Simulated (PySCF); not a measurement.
Someone meant to run DF-MP2/def2-SVP (PySCF) on CH$_{3}$Cl$_{2}$Si (SMILES C[Si](Cl)Cl), doublet, at a GFN2-xTB geometry.

Here is a job for PySCF.
```python
from pyscf import gto, scf, mp

mol = gto.Mole()
mol.atom = '''
    C    -2.01490851   -0.50472594   -0.01012499
    Si   -0.22990276   -0.09874099   -0.53348346
    Cl    1.06005785   -1.41882571    0.33601417
    Cl    0.25958269    1.78170188    0.08859915
    H    -2.10708185   -0.44400896    1.07351521
    H    -2.29674126   -1.50718374   -0.31549473
    H    -2.72197639    0.19302733   -0.44692861
'''
mol.basis = 'def2-svp'
mol.spin = 1
mol.verbose = 3
mol.build()

mf = scf.UHF(mol)
mf = mf.density_fit(auxbasis='def2-universal-jkfit')
mf.kernel()

pt = mp.MP2(mf, frozen=16)
pt.kernel()
print('E(MP2) = %.10f' % pt.e_corr)
```

What the program printed (banner, timings and long lists left out):

```
converged SCF energy = -1247.21323250509  <S^2> = 0.75346691  2S+1 = 2.0034639
E(DFUMP2) = -1247.69649561858  E_corr = -0.483263113496623
E(SCS-DFUMP2) = -1247.68684411646  E_corr = -0.473611611369055
E(MP2) = -0.4832631135
```

Q: Diagnose this run.

A: pt.e_corr was printed as the total energy. The run ends without an error and prints the correlation energy, -0.48326 Eh, under the name of the total, which is -1247.69650 Eh. Mend: pt.e_tot.
```diff
 pt.kernel()
-print('E(MP2) = %.10f' % pt.e_corr)
+print('E(MP2) = %.10f' % pt.e_tot)
```
